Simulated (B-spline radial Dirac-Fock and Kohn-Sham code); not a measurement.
## Magnetic form factor of the 5f shell of Pu

System: the Pu atom, [Rn] 5f5 7s2 7p1 (an excited configuration).

Input file task.json (cfg lists n, l and occupation; rrms is the nuclear radius in fm):

```json
{"items": [{
  "Z": 94,
  "q": 0,
  "cfg": [[1, 0, 2], [2, 0, 2], [2, 1, 6], [3, 0, 2], [3, 1, 6], [3, 2, 10], [4, 0, 2], [4, 1, 6], [4, 2, 10], [4, 3, 14], [5, 0, 2], [5, 1, 6], [5, 2, 10], [5, 3, 5], [6, 0, 2], [6, 1, 6], [7, 0, 2], [7, 1, 1]],
  "A": 244,
  "rrms": 5.8948,
  "do": ["scatter"],
  "s": [0.0, 0.1, 0.12, 0.14, 0.17, 0.2, 0.24, 0.28, 0.33, 0.4, 0.47, 0.56, 0.66, 0.79, 0.94, 1.11, 1.32, 1.57, 1.87, 2.22, 2.64, 3.14, 3.73],
  "pz": [0, 0.1, 0.14, 0.21, 0.3, 0.43, 0.63, 0.9, 1.3, 1.9, 2.7, 3.9, 5.6, 8.1, 12.0, 17.0, 24.0, 35.0, 51.0, 73.0, 110.0],
  "hv_scatter": [1000, 2000, 5000, 8047.8, 10000, 17479.3, 20000, 200000]
}]}
```

Launch: `python xray_run.py task.json out`

The computed values come from an atomic code on a B-spline grid: Dirac-Fock densities. ⟨j_K⟩ is the integral of the 5f radial density with the spherical Bessel function j_K(4πsr), s = sin θ/λ.

```csv
s (Å⁻¹),⟨j0⟩,⟨j2⟩,⟨j4⟩,⟨j6⟩
0,1.0000,0.0000,0.0000,0.0000
0.1,0.8632,0.0526,0.0015,0.0000
0.12,0.8103,0.0717,0.0029,0.0001
0.14,0.7527,0.0917,0.0050,0.0002
0.17,0.6610,0.1215,0.0096,0.0006
0.2,0.5678,0.1489,0.0159,0.0014
0.24,0.4480,0.1789,0.0267,0.0031
0.28,0.3397,0.1995,0.0393,0.0059
0.33,0.2256,0.2117,0.0561,0.0109
0.4,0.1084,0.2069,0.0777,0.0202
0.47,0.0353,0.1847,0.0941,0.0309
0.56,-0.0108,0.1438,0.1050,0.0443
0.66,-0.0234,0.0969,0.1047,0.0562
0.79,-0.0129,0.0478,0.0907,0.0645
0.94,0.0062,0.0135,0.0663,0.0645
1.11,0.0198,-0.0022,0.0395,0.0557
1.32,0.0228,-0.0033,0.0159,0.0397
1.57,0.0162,0.0034,0.0021,0.0218
```

Radial moments of the shell: ⟨r²⟩ = 2.030, ⟨r⁴⟩ = 8.592, ⟨r⁶⟩ = 71.60 in powers of bohr.
